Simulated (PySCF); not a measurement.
C3H10GeSe.
SMILES: `C[C@H]([GeH3])C[SeH]`

Torsions of this conformer, `[CH3:1][C@H:2]([GeH3:3])[CH2:4][SeH:5]`: C1–C2–C4–Se5 -65°, H–Se5–C4–C2 -64°.

The closed-shell ground state was solved at several levels (PySCF, density fitting, gas phase). Isolated species at its GFN2-xTB geometry (one conformer only). The calculation is non-relativistic and has no spin–orbit coupling, an omission that weighs most on germanium and selenium.

```
                                       level  basis functions  HOMO (eV)  LUMO (eV)  gap (eV)  dipole (D)
B3LYP/pcJ-1 (pcSseg-1 on Ge, pcSseg-1 on Se)              263      -6.23      -0.06      6.17        0.95
                               PBE0/pcSseg-1              183      -6.51       0.15      6.66        1.08
```

Problem. Estimate the row for wB97X-D/def2-SVPD, a basis of 219 functions; the other rows only guide the guess.

Solution. HOMO -8.39 eV, LUMO 1.40 eV, gap 9.79 eV, dipole 1.12 D.

Problem. Over all these levels, which gives the widest orbital gap and which the narrowest?

Solution. wB97X-D/def2-SVPD (range-separated hybrid) has the widest, 9.79 eV, and B3LYP/pcJ-1 (pcSseg-1 on Ge, pcSseg-1 on Se) (global hybrid, 20 % exact exchange) the narrowest, 6.17 eV. Functional and basis both differ between the two, so the spread mixes both effects.

Problem. How far do the dipole and the HOMO energy spread over the levels?

Solution. The dipole runs from 0.95 to 1.12 D (mean 1.05 D) and the HOMO from -8.39 to -6.23 eV.

Cost: 3 timed runs behind this (inputs of 15 atoms) needed 33 s to 1.7 min of wall time each, on one thread of Arm Neoverse V1. Of these: PBE0/pcSseg-1 NMR shielding, 33 s; TDDFT wB97X-D/def2-SVPD, 64 s. This isn't a like-for-like benchmark. The hosts were shared with other jobs.
